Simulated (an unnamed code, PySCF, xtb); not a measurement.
Reaction 4 R1 + R2 → 4 P1 + P2, each structure at its B3LYP-D3(BJ)/def2-SVP stationary point, reached from a drawn start (curvature not checked).
P1: CH4 (SMILES C), charge 0, multiplicity 1.
R1: H2 (SMILES [H][H]), charge 0, multiplicity 1.
P2, SiH4 (SMILES [SiH4]) (charge 0, multiplicity 1):
```xyz
5

Si     0.00000     0.00000     0.00000
H      0.86055     0.86055     0.86055
H     -0.86055    -0.86055     0.86055
H     -0.86055     0.86055    -0.86055
H      0.86055    -0.86055    -0.86055
```
R2: C4H12Si (SMILES C[Si](C)(C)C), charge 0, multiplicity 1.

```
level                                                     reaction energy (eV)  minus MP2/CBS(cc-pV(T+d)Z, cc-pV(Q+d)Z) + ΔCCSD(T)/cc-pV(T+d)Z
--------------------------------------------------------  --------------------  --------------------------------------------------------------
GFN1-xTB                                                                -4.787                                                          -3.725
GFN2-xTB                                                                -3.975                                                          -2.912
HF/cc-pV(D+d)Z                                                          -2.273                                                          -1.211
HF/cc-pV(T+d)Z                                                          -2.033                                                          -0.971
HF/cc-pV(Q+d)Z                                                          -2.033                                                          -0.970
SVWN5/def2-TZVPP                                                        -0.976                                                           0.087
PBE/def2-TZVPP                                                          -1.229                                                          -0.167
PBE-D3(BJ)/def2-TZVPP                                                   -1.024                                                           0.038
PBE-D4/def2-TZVPP                                                       -1.005                                                           0.057
BLYP/def2-TZVPP                                                         -1.559                                                          -0.497
BLYP-D3(BJ)/def2-TZVPP                                                  -1.128                                                          -0.066
BLYP-D4/def2-TZVPP                                                      -1.105                                                          -0.043
r2SCAN/def2-TZVPP                                                       -1.096                                                          -0.034
r2SCAN-D3(BJ)/def2-TZVPP                                                -1.024                                                           0.039
r2SCAN-D4/def2-TZVPP                                                    -1.032                                                           0.031
B3LYP/def2-TZVPP                                                        -1.570                                                          -0.508
B3LYP-D3(BJ)/def2-TZVPP                                                 -1.210                                                          -0.147
B3LYP-D4/def2-TZVPP                                                     -1.217                                                          -0.154
PBE0/def2-TZVPP                                                         -1.310                                                          -0.248
PBE0-D3(BJ)/def2-TZVPP                                                  -1.115                                                          -0.053
PBE0-D4/def2-TZVPP                                                      -1.113                                                          -0.050
M06-2X/def2-TZVPP                                                       -0.981                                                           0.081
wB97X-V/def2-TZVPP                                                      -1.179                                                          -0.117
wB97M-V/def2-TZVPP                                                      -1.080                                                          -0.018
MP2/cc-pV(D+d)Z                                                         -1.300                                                          -0.237
MP2/cc-pV(T+d)Z                                                         -0.969                                                           0.094
MP2/cc-pV(Q+d)Z                                                         -0.905                                                           0.157
MP2/CBS(cc-pV(T+d)Z, cc-pV(Q+d)Z)                                       -0.860                                                           0.203
SCS-MP2/cc-pV(D+d)Z                                                     -1.539                                                          -0.477
SCS-MP2/cc-pV(T+d)Z                                                     -1.217                                                          -0.155
SCS-MP2/cc-pV(Q+d)Z                                                     -1.157                                                          -0.095
CCSD/cc-pV(D+d)Z                                                        -1.656                                                          -0.593
CCSD/cc-pV(T+d)Z                                                        -1.326                                                          -0.264
CCSD(T)/cc-pV(D+d)Z                                                     -1.544                                                          -0.481
CCSD(T)/cc-pV(T+d)Z                                                     -1.171                                                          -0.109
MP2/CBS(cc-pV(T+d)Z, cc-pV(Q+d)Z) + ΔCCSD(T)/cc-pV(T+d)Z                -1.062                                                           0.000
```

 The comparison column counts from a level with limits of its own.

P less R. No zero-point or thermal terms.

Cores are frozen in the correlated methods. CBS(a, b) extrapolates the correlation energy as X⁻³ and adds the Hartree–Fock energy of set b.

The values were computed with the unnamed code; PySCF for M06-2X and the D3/D4 terms; xtb for the GFN methods. All values are computed, each at the level named.
